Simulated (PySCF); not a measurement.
B(H)2(F)(OH2) (BFH4O), SMILES BF.O (of its parts, which are bonded in the computed structure), neutral, multiplicity 1. Geometry optimised at r2SCAN-D4/def2-TZVP.

TDA-ωB97X/def2-SVPD in PySCF 2.14.0 puts the lowest singlet excitations at 7.40, 8.66, 9.07, 9.44, 9.45, 10.12 eV.

Question: What are the lowest excitation roots from PySCF 2.14.0 with ADC(2)/aug-cc-pVDZ? (An estimate is asked for; the answer gives what the named calculation found.)

Answer: 7.10, 8.20, 8.28, 8.40, 8.60, 9.34 eV. S1 differs by -0.30 eV (second minus first; roots are paired by order, and the bases may differ).
